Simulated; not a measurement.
Consider the redistribution: `C[Si](F)(F)[GeH3]` + `[CH3][In]([Cl])[Cl]` → `[Cl][In]([Cl])[GeH3]` + `C[Si](C)(F)F`.

Computed with an electronic-structure code on PBE0-D4/def2-TZVP structures; ΔE is electronic, products minus reactants. CCSD(T)/CBS is the MP2 limit (def2-TZVPP, def2-QZVPP) plus CCSD(T) − MP2 in def2-TZVPP, frozen cores. def2 core potentials past Kr. For Ge, In outer-core shells are correlated without core-valence functions, which leaves a few kJ/mol of doubt a bond. Scalar relativity is left out up to krypton.

```
               species  CCSD(T)/CBS(def2) energy (Eh)
   `C[Si](F)(F)[GeH3]`                    -2606.59040
 `[CH3][In]([Cl])[Cl]`                    -1149.33784
`[Cl][In]([Cl])[GeH3]`                    -3187.40015
        `C[Si](C)(F)F`                     -568.55831
```

(1) Work out ΔE.

Largest T1 diagnostic among the species: 0.012.

## Answers

(1) ΔE = (-3187.40015) + (-568.55831) − (-2606.59040) − (-1149.33784) = -0.03022 Eh = -19.0 kcal/mol.

In def2-TZVPP, CCSD(T) changes the Hartree–Fock value by +3.2 kcal/mol (the triples alone add +0.6 kcal/mol) and MP2 changes it by +2.5 kcal/mol. From PBE to PBE0 (25 % exact exchange), in def2-TZVPP and without D4, ΔE moves by −1.2 kcal/mol.

Wall-clock times of runs on species here: CCSD(T)/def2-TZVPP single point (4 runs), 7 s to 3.1 min each. They ran on 2 to 4 threads of various AMD EPYC and Arm Neoverse processors (where recorded), plus one NVIDIA H100 GPU for one of the runs. Some shared hosts and GPUs; development build.
